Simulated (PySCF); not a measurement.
Species: mer-Mo(NH3)3(CO)3, C3H9MoN3O3 (singlet state).
Structure used (PBE0-D3(BJ)/def2-SVP), in Å, numbered top down from 1:
```
atom  x, y, z in Å
Mo1   -0.276    0.007    0.002
N2    -0.141   -0.021    2.284
H3    -0.906   -0.615    2.599
H4    -0.304    0.897    2.693
H5     0.709   -0.395    2.710
N6    -0.123    0.020   -2.279
H7    -0.390    0.926   -2.661
H8    -0.812   -0.648   -2.620
H9     0.767   -0.236   -2.708
N10    2.083   -0.042    0.017
H11    2.473   -0.984    0.018
H12    2.464    0.438    0.832
H13    2.477    0.440   -0.791
C14   -2.191    0.055   -0.006
O15   -3.364    0.082   -0.008
C16   -0.444    2.003    0.018
O17   -0.683    3.142    0.030
C18   -0.550   -1.977   -0.016
O19   -0.851   -3.101   -0.029
```

Method: PySCF, PBE0-D3(BJ)/def2-SVP geometry optimisation, gas phase, def2 core potentials past Kr.

Q: Which atoms are bound to Mo1, and at what distances?

A: 6 atoms: C14 1.916 Å, C18 2.002 Å, C16 2.004 Å, N6 2.286 Å, N2 2.286 Å, N10 2.360 Å. The nearest atom not counted as bound is H3, at 2.74 Å.

Q: List the angles at Mo1.

A: 
```
      angle  degrees  distance of the outer atoms (Å)
N10–Mo1–C14    179.7                             4.28
  N2–Mo1–N6    172.8                             4.56
C16–Mo1–C18    167.3                             3.98
N10–Mo1–C18     96.7                             3.27
N10–Mo1–C16     96.0                             3.25
 N2–Mo1–C14     93.6                             3.07
 N6–Mo1–C14     93.6                             3.07
 N2–Mo1–C16     90.5                             3.05
 N6–Mo1–C16     90.5                             3.05
 N6–Mo1–C18     90.4                             3.05
 N2–Mo1–C18     90.3                             3.05
 N6–Mo1–N10     86.5                             3.18
 N2–Mo1–N10     86.2                             3.18
C14–Mo1–C16     83.7                             2.62
C14–Mo1–C18     83.6                             2.61
```

Q: What is the shape at Mo1?

A: Distorted octahedral: the three widest angles are 179.7°, 172.8° and 167.3°, the others run from 83.6° to 96.7°. The Mo–C distances aren't all alike: 1.916 to 2.004 Å. The Mo–N distances aren't all alike: 2.286 to 2.360 Å.

Q: What are the other bond lengths?

A: C14–O15 1.173 Å; C16–O17, C18–O19 1.164 Å. (A selection.)

Q: Give some angles away from the centre.

A: Mo1–C14–O15 179.8°, Mo1–C16–O17 173.0°.

Q: What are the rotational constants (commonest isotopes, rigid rotor)?

A: A = 1031, B = 840.6, C = 710.5 MHz: an asymmetric top.

Point group: near Cs, missed by 0.11 Å at most; the miss may be what the optimiser left on a soft mode. Charge 0, singlet. No PBE0-D3(BJ)/def2-SVP frequencies stand behind this structure, so it isn't proved a minimum.

The PBE0-D3(BJ)/def2-SVP geometry optimisation behind this (19 atoms in its input) took 5 min on one thread of Arm Neoverse V1, with a peak memory of 0.96 GiB. The host was shared with other jobs.
